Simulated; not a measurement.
Initial-state core-level shifts of neutral radium when its valence configuration changes from [Rn] 7s2. All-electron calculation, Dirac Kohn-Sham, PBE, spin-unpolarised, spherical densities, finite nucleus; open shells fill j = l - 1/2 first; Fermi nuclear charge, rms radius 5.7211 fm. Program: a radial shooting solver on a logarithmic mesh with Libxc functionals. Shifts are changes of the shell-averaged eigenvalues in eV (positive: less bound); the change of the density at the nucleus, which sets a Mossbauer isomer shift, is in e/bohr^3, on a base of 4.434e+06.

valence          1s      2s      3s      3p  density at nucleus
7p2          -2.092  -2.094  -2.098  -2.098              -145.6
5f2          -3.202  -3.105  -3.025  -3.026              -169.3
7s1 7p1      -1.085  -1.086  -1.088  -1.088               -69.0
5f1 7p1      -3.194  -3.156  -3.126  -3.126              -155.3
6d0.5 7s1.5  +0.308  +0.329  +0.328  +0.328               -45.6
6d1 7s1      +0.553  +0.594  +0.592  +0.592               -88.3
6d1 7p1      -0.433  -0.388  -0.393  -0.393              -159.5
7s1.5 7p0.5  -0.554  -0.554  -0.555  -0.555               -33.4
5f1 7s1      -3.156  -3.136  -3.121  -3.121               -58.9

Time and hardware: 10 timed runs behind this took 0.17 to 0.48 s of wall time each (median 0.2 s), on one thread (processor not recorded).
